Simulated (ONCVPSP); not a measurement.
**PBE ONCV dataset for silver (Ag), fully relativistic all-electron reference.**

ONCVPSP 4.0.1 input, shortened (lines: element, Z, core and valence counts, functional; n l f; lmax; l rc ep ncon nbas qcut; lloc lpopt rc5 dvloc0; l nproj debl; icmod fcfact rcfact), PBE, fully relativistic:

```
  Ag 47.00    7    2        4      upf
    1    0    2.00
    2    0    2.00
    2    1    6.00
    3    0    2.00
    3    1    6.00
    3    2   10.00
    4    0    2.00
    4    1    6.00
    4    2    9.00
    2
    0    1.55    0.21    4    8    5.10
    1    1.60    0.00    3    6    9.30
    2    1.30    0.00    4    7    7.80
    4    4    0.90    4.00
    0    3    1.90
    1    2    3.70
    2    2    2.20
    3    3.50    1.75
```

Open shells are filled in proportion to 2j + 1.

All-electron outer shells of the reference configuration (PBE, scalar-relativistic, ld1.x):

| shell | level (eV) | outermost node (bohr) | outermost maximum (bohr) |
| --- | --- | --- | --- |
| 4p | -80.98 | 0.44 | 0.87 |
| 4d | -28.89 | 0.43 | 1.03 |

(1) Does this generation succeed?

Results:

(1) No. ONCVPSP 4.0.1 stopped with "optimize: ERROR ps0norm > uunorm, code will stop": the continuity conditions at rc already need more norm inside rc than the all-electron wave has, so norm conservation cannot be met. It happened in the s channel.

Timing: the ONCVPSP run behind this lasted 0.27 s of wall time on one thread (processor not recorded).
